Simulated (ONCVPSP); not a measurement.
# Pseudopotential generation for molybdenum: ONCV, LDA (Perdew-Zunger), scalar-relativistic.

```
Element                 : molybdenum
Generator               : ONCVPSP 4.0.1
Type                    : optimised norm-conserving Vanderbilt (ONCV)
Functional              : LDA (Perdew-Zunger)
Relativity              : scalar-relativistic
Frozen core             : [Ar] 3d10
Valence charge          : 14
Reference configuration : 4s2 4p6 4d5 5s1
Partial waves           : 4s+5s: rc 1.65 bohr, ncon 3, nbas 8, qcut 7.6 1/bohr, 3 projectors, debl 3.8 Ha; 4p: rc 1.65 bohr, ncon 4, nbas 7, qcut 7.8 1/bohr, 1 projector; 4d: rc 1.80 bohr, ncon 4, nbas 7, qcut 4.9 1/bohr, 1 projector
Local potential         : polynomial inside 1.10 bohr (lpopt 5, dvloc0 1 Ha)
Core correction         : none
```

All-electron outer shells of the reference configuration (LDA (Perdew-Zunger), scalar-relativistic, ld1.x):

```
shell  level (eV)  outermost node (bohr)  outermost maximum (bohr)
   3d     -221.32                      –                      0.32
   4s      -64.42                   0.51                      0.99
   4p      -38.59                   0.52                      1.06
   5s       -4.33                   1.34                      2.93
   4d       -3.94                   0.53                      1.38
```

(1) Estimate the cutoffs (Ha) at which the residual kinetic energy of the hardest occupied pseudo-wave falls to 1 and 0.1 mHa per electron.

(2) What does a ghost test show?

(3) Which valence shell sets the plane-wave cutoff?

Answers

(1) 42 Ha and 53 Ha.

(2) No bound ghost flagged; GHOST(+) flagged for s at 316.2 eV.

(3) 4d: 42 Ha for 1 mHa per electron, against 19 Ha for 4s.

Its largest configuration-test error is +10 meV (4s2 4p6 4d3 5s0). 1 of 4 tests not solved or not reliable.

Run time: the ONCVPSP run behind this took 3 s of wall time on one thread (processor not recorded).
